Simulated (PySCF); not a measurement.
phenol (C6H6O), singlet, geometry from GFN2-xTB. Base run: WB97X/STO-3G run with PySCF.

Geometry (Å):
```xyz
13

O      2.2593    -0.2989    -0.2871
C      0.9224    -0.1105    -0.1121
C      0.0573    -1.1255    -0.5089
C     -1.3052    -0.9696    -0.3467
C     -1.8189     0.1913     0.2090
C     -0.9583     1.2001     0.6034
C      0.4084     1.0539     0.4453
H      2.7420     0.4749     0.0274
H      0.4739    -2.0222    -0.9395
H     -1.9716    -1.7607    -0.6566
H     -2.8846     0.3083     0.3337
H     -1.3492     2.1086     1.0376
H      1.0811     1.8440     0.7542
```
All else is at PySCF's defaults.

All variants below ran on the same shared machine, one core each. Differences are taken from the largest grid of the series, which the next largest meets within 10 µEh (grids.atom_grid = (150, 974): -303.537963 Eh). The cheapest run took roughly 6 core-seconds.

```tsv
setting	grid points	cost, times the cheapest (rough)	difference in total energy (µEh)
grids.atom_grid = (30, 110)	31968	1	2913
grids.prune = dft.gen_grid.sg1_prune	70176	1	-74
grids.prune = dft.gen_grid.treutler_prune	136328	2	130
base	157640	2	3
grids.prune = off	249152	2	2
grids.atom_grid = (75, 302)	187824	2	3
grids.level = 4	294160	2	-1
grids.atom_grid = (99, 590)	418424	3	0
grids.atom_grid = (150, 974)	1045024	6	reference
```

Times come from a shared machine, hold the start-up and are rough.
